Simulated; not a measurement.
A set of 12 reactions (group exchange), with CCSD(T)/CBS values in kJ/mol:

```json
{"reaction": "`CC[Si]S` + CH₄ → `C[Si]S` + `CC`", "ΔE": "-9.5"}
{"reaction": "`[AlH2][O][SnH2][SiH3]` + `CC1CC1` → `[SiH3]C1CC1` + `[CH3][SnH2][O][AlH2]`", "ΔE": "-1.0"}
{"reaction": "`N#[C][InH2]` + `ClCCl` → `Cl[CH](Cl)[InH2]` + `C#N`", "ΔE": "63.2"}
{"reaction": "`F[SiH2][SeH]` + `[SiH3]C=S` → `S=C[SiH2][SeH]` + `F[SiH3]`", "ΔE": "2.9"}
{"reaction": "`[BH2][Al]([CH3])[CH3]` + `C=NC(N)(F)F` → `[BH2][Al]([CH3])[NH2]` + `C=NC(C)(F)F`", "ΔE": "-105.1"}
{"reaction": "`[OH][GeH]([F])[SiH3]` + CH₄ → `[CH3][GeH]([F])[SiH3]` + H₂O", "ΔE": "47.9"}
{"reaction": "`FC[SiH3]` + `C=CS` → `C=C(S)CF` + SiH₄", "ΔE": "-5.3"}
{"reaction": "`C[O][Ga]([OH])[SH]` + `C[SiH3]` → `C[O][Ga]([OH])[CH2][SiH3]` + H₂S", "ΔE": "78.8"}
{"reaction": "`F[SiH2][SeH]` + `B1O[SiH2]1` → `[SeH][SiH]1BO1` + `F[SiH3]`", "ΔE": "-3.5"}
{"reaction": "`FCCBS` + `C[O][AlH2]` → `C[O][AlH][BH]S` + `CCF`", "ΔE": "18.3"}
{"reaction": "`FC[SiH2]CBr` + BH₃ → `B[SiH2]CBr` + `CF`", "ΔE": "1.0"}
{"reaction": "`FC[Se][AlH2]` + SiH₄ → `FC[Se][SiH3]` + `[AlH3]`", "ΔE": "77.5"}
```

Isolated molecules relaxed with PBE0-D4/def2-TZVP; ΔE leaves out vibrations. CCSD(T)/CBS adds triple-zeta CCSD(T) − MP2 to the extrapolated MP2 energy (def2 sets, frozen cores). This one scheme is used for every species. DFT in def2-TZVPP. B3LYP here is the variant with VWN-RPA as its local correlation; programs differ in this. Elements past krypton have def2 core potentials. For Br, Ga, Ge, In, Se, Sn outer-core shells are correlated without core-valence functions, which leaves a few kJ/mol of doubt a bond. Scalar relativity is left out up to krypton. One conformer a species, not always the lowest. Close contacts that the SMILES don't draw, and that count in the energies: Al···F 2.01 Å in `FC[Se][AlH2]`.

(1) Give the mean, mean absolute and largest difference (level minus CCSD(T)/CBS, kJ/mol) for: PBE-D4, r2SCAN-D4, PBE, r2SCAN, PBE0, B3LYP, MP2/def2-TZVPP, SCS-MP2/def2-TZVPP, CCSD/def2-TZVPP, CCSD(T)/def2-TZVPP, HF/def2-QZVPP, MP2/def2-QZVPP, SCS-MP2/def2-QZVPP, MP2/CBS(def2). (Estimate.)

The largest T1 diagnostic in the set is 0.017, for `B1O[SiH2]1` (customary mark 0.02).

CCSD(T)/CBS is a level of theory with its own doubt, and the functionals carry their triple-zeta basis error, so these figures describe this set and don't rank the functionals.

Answers

(1) Computed: 
```json
{"level": "PBE-D4", "mean": "1.1", "mean absolute": "5.9", "largest": "15.7"}
{"level": "r2SCAN-D4", "mean": "2.8", "mean absolute": "3.8", "largest": "9.4"}
{"level": "PBE", "mean": "1.9", "mean absolute": "6.9", "largest": "16.0"}
{"level": "r2SCAN", "mean": "3.1", "mean absolute": "4.3", "largest": "10.5"}
{"level": "PBE0", "mean": "2.4", "mean absolute": "6.3", "largest": "13.4"}
{"level": "B3LYP", "mean": "3.4", "mean absolute": "5.9", "largest": "12.2"}
{"level": "MP2/def2-TZVPP", "mean": "0.7", "mean absolute": "3.7", "largest": "7.0"}
{"level": "SCS-MP2/def2-TZVPP", "mean": "1.4", "mean absolute": "4.2", "largest": "10.1"}
{"level": "CCSD/def2-TZVPP", "mean": "1.5", "mean absolute": "2.5", "largest": "11.9"}
{"level": "CCSD(T)/def2-TZVPP", "mean": "1.1", "mean absolute": "2.1", "largest": "8.1"}
{"level": "HF/def2-QZVPP", "mean": "5.5", "mean absolute": "7.9", "largest": "32.5"}
{"level": "MP2/def2-QZVPP", "mean": "0.0", "mean absolute": "2.8", "largest": "6.4"}
{"level": "SCS-MP2/def2-QZVPP", "mean": "0.8", "mean absolute": "3.5", "largest": "6.7"}
{"level": "MP2/CBS(def2)", "mean": "-0.4", "mean absolute": "2.7", "largest": "5.8"}
```

Wall-clock times of runs on species here (3 to 15 atoms): PBE-D4/def2-TZVPP single point (44 runs), 0.2 to 4.8 s each on 2 to 4 threads, plus one NVIDIA H100 GPU for one of the runs; PBE0-D4/def2-TZVPP single point (44 runs), 0.2 to 6.5 s each on 2 to 4 threads, plus one NVIDIA H100 GPU for one of the runs; CCSD(T)/def2-QZVPP single point (13 runs), 1.4 s to 5.6 min each on 2 to 4 threads, plus one NVIDIA H100 GPU for one of the runs; MP2/def2-QZVPP single point (30 runs), 4.7 to 39 s each on 2 to 4 threads, plus one NVIDIA H100 GPU for 3 of the runs; PBE0-D4/def2-TZVP relaxation (44 runs), 0.6 s to 2.6 min each on 2 to 4 threads, plus one NVIDIA H100 GPU for 3 of the runs; PBE0-D4/def2-TZVP vibrational analysis (32 runs), 0.8 s to 6.8 min each on 2 to 4 threads, plus one NVIDIA H100 GPU for one of the runs. They ran on various AMD EPYC, Arm Neoverse and Intel Xeon processors (where recorded). Some hosts and some GPUs were shared with other jobs. The program was a development build.
